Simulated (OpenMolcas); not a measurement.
Computed levels of Cf V

```
Program             : OpenMolcas 26.06
Method              : CASSCF
Basis               : ANO-DK3 with its outer primitives freed [12s10p7d6f]
Scalar Hamiltonian  : DKH3, finite nucleus
Active space        : 8 electrons in 7 orbitals (5f)
State averaging     : 2S+1 = 7 even, 7 roots; 2S+1 = 5 even, 140 roots (126 in the spin-orbit step); 2S+1 = 3 even, 588 roots (308 in the spin-orbit step); 2S+1 = 1 even, 490 roots (173 in the spin-orbit step)
Spin-orbit coupling : state interaction with AMFI integrals over the reference wave functions, term energies averaged over their components
```

With spin-orbit coupling, above the lowest level:

```
Configuration   Term   J  E (eV)      g  Term weight %    Second
          5f8     7F   6  0.0000  1.456             77  17 5G(1)
          5f8     7F   5  0.7366  1.467             84  10 5G(1)
          5f8     7F   4  0.7479  1.452             58  23 5D(1)
          5f8     7F   3  1.1924  1.466             73  15 5D(1)
          5f8     7F   2  1.3260  1.466             69  16 5D(1)
          5f8     7F   1  1.5315  1.470             76  15 5D(1)
          5f8     7F   0  1.5977                    75  15 5D(1)
          5f8  5D(1)   4  2.5626  1.437             45     35 7F
          5f8  3H(1)   6  2.7016  1.116             18  12 3K(1)
          5f8     5L  10  3.2772  1.165             71  21 3M(1)
          5f8  5G(1)   4  3.3592  1.058             26  20 5H(1)
          5f8     5L   7  3.4759  1.097             24  23 5H(1)
          5f8  5H(1)   5  3.5174  1.139             32  29 5G(1)
          5f8  3P(1)   2  3.6994  1.403             47     21 7F
          5f8  5G(1)   3  3.7243  0.891             43  18 5H(1)
          5f8     5L   8  3.7573  1.090             49  14 3K(1)
          5f8     5L   9  3.7584  1.130             71     14 5K
          5f8     5L   6  3.8223  0.956             40  21 3K(1)
          5f8  5G(1)   2  4.0582  0.480             69  16 3F(1)
          5f8     5L   7  4.3085  1.092             43  37 5H(1)
          5f8  5F(1)   5  4.3446  1.278             42  24 5G(2)
          5f8  5I(1)   6  4.3489  1.146             28  24 5H(1)
          5f8  5D(1)   3  4.3634  1.393             57     16 7F
          5f8     1S   0  4.5090                    33  30 3P(1)
          5f8  5G(1)   5  4.6030  1.121             20  17 3G(1)
          5f8  5F(1)   4  4.7358  1.204             39  14 5G(2)
          5f8  5I(1)   8  4.7450  1.161             51     32 5L
          5f8  5I(1)   7  4.8912  1.146             40  21 3I(1)
          5f8  5I(1)   4  4.9095  0.868             40  34 5G(1)
          5f8  5F(1)   1  4.9694  0.957             25  21 5D(1)
          5f8     3O  10  5.1779  1.018             32     23 1N
          5f8     5K   9  5.1843  1.169             57     17 5L
          5f8  5H(1)   4  5.1938  0.958             42  17 3H(1)
          5f8  5H(1)   3  5.1971  0.755             52  18 5G(1)
          5f8  5F(1)   2  5.2395  1.259             50  19 5D(2)
          5f8  5F(1)   3  5.2542  1.262             34  17 5D(2)
          5f8  5I(1)   5  5.2567  0.976             26     21 5K
          5f8  5H(1)   6  5.2629  1.172             29  24 5G(2)
          5f8  5G(2)   6  5.4246  1.175             32  21 5I(1)
          5f8  5F(1)   1  5.4715  0.687             49  20 5D(1)
```

Spin-orbit coupling puts the lowest level 1.6221 eV below the lowest spin-free term.

High states are left out of the spin-orbit mixing, so the order of close 5f levels may be wrong. Without dynamic correlation excited terms often stand tens of per cent too high (terms of higher spin than the ground term too low), and those without a measured partner can miss by more than the paired ones. Levels of configurations outside the active space are missing. The first state left out of the spin-orbit step lies near 64000 cm-1 above the lowest spin-free state of the reference (among the parities and spins computed), and the list stops at four fifths of that energy or lower. The table shows the lowest 40 of 58 levels.

The RASSCF and RASSI steps took 37 min on 1 thread of AMD EPYC 7R43 64-Core Processor (Zen 3), with other jobs on the host; the integral step is not counted.

The term weight is that of the spin-free term in the level, not the purity of its configuration. A number in round brackets counts repeated terms of one configuration in the order of the reference energies.
